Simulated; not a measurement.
All-electron atom: Rn3+ in [Hg] 6p3. Method: scalar-relativistic Kohn-Sham, r2SCAN, spin-unpolarised, spherical densities, finite nucleus; meta-GGA in the generalised Kohn-Sham scheme; Fermi nuclear charge, rms radius 5.6915 fm; computed with a radial shooting solver on a logarithmic mesh with Libxc functionals.

Local quantities along the radius. ELF = 1/(1 + alpha^2) is the electron localisation function; alpha = (tau - tau_W)/tau_unif compares the Pauli kinetic energy density with that of the uniform gas. tau is taken from the large components.

r (bohr)	ELF	alpha
0.001054	1.000	0.02235
0.001227	0.999	0.02369
0.001428	0.999	0.02536
0.001649	0.999	0.02731
0.00192	0.999	0.02990
0.002217	0.999	0.03299
0.002581	0.999	0.03717
0.002981	0.998	0.04229
0.00347	0.998	0.04942
0.00404	0.997	0.05906
0.004666	0.995	0.07156
0.005432	0.992	0.09008
0.006273	0.987	0.1153
0.007303	0.977	0.1545
0.008502	0.956	0.2143
0.009818	0.917	0.3011
0.01143	0.837	0.4419
0.0132	0.710	0.6397
0.01537	0.541	0.9210
0.01789	0.401	1.223
0.02066	0.338	1.400
0.02405	0.355	1.349
0.02778	0.444	1.120
0.03234	0.580	0.8515
0.03735	0.688	0.6734
0.04348	0.741	0.5911
0.05062	0.721	0.6223
0.05845	0.623	0.7777
0.06805	0.461	1.081
0.07859	0.357	1.343
0.09149	0.382	1.272
0.1065	0.529	0.9436
0.123	0.666	0.7077
0.1432	0.710	0.6391
0.1654	0.624	0.7770
0.1925	0.407	1.208
0.2223	0.291	1.560
0.2589	0.403	1.216
0.3013	0.621	0.7817
0.348	0.715	0.6309
0.4051	0.683	0.6808
0.4679	0.535	0.9320
0.5447	0.347	1.373
0.6341	0.334	1.412
0.7323	0.505	0.9891
0.8526	0.654	0.7272
0.9846	0.652	0.7308
1.146	0.541	0.9203
1.334	0.409	1.201
1.541	0.367	1.314
1.794	0.438	1.132
2.072	0.549	0.9055
2.412	0.601	0.8144
2.786	0.539	0.9253
3.243	0.347	1.370
3.775	0.130	2.582
4.36	0.030	5.709
5.076	0.004	16.23
5.862	0.000	54.87

On this mesh the ELF has minima near r = 0.021, 0.079, 0.22, 0.63, 1.5 bohr, which separate the shells, and maxima near 0.043 (0.74), 0.14 (0.71), 0.35 (0.72), 0.85 (0.65), 2.4 (0.60).

Cost: the calculation behind this took 0.13 s (wall time) on one thread (processor not recorded).
